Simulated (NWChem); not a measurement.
```
               SMILES  formula       geometry optimised at
-  ------------------  -------  --------------------------
A        [SH][Ba][Br]   BaHSBr               PBE0/def2-SVP
B  [Cl][Ga]([Cl])[Br]  GaBrCl2               PBE0/def2-SVP
C                  PP     P2H4  B3LYP/6-31G* (spherical d)
D   [Cl][Y]([Cl])[Br]   YBrCl2               PBE0/def2-SVP
```

Question: Rank by vertical ionisation energy (ΔSCF), lowest first, as NWChem gives it at PBE0/def2-SVP; def2 core potentials past Kr. Flexible species stand in one conformer each, which need not be the lowest.

Answer: A (8.29 eV), C (9.05 eV), D (10.69 eV), B (11.09 eV)
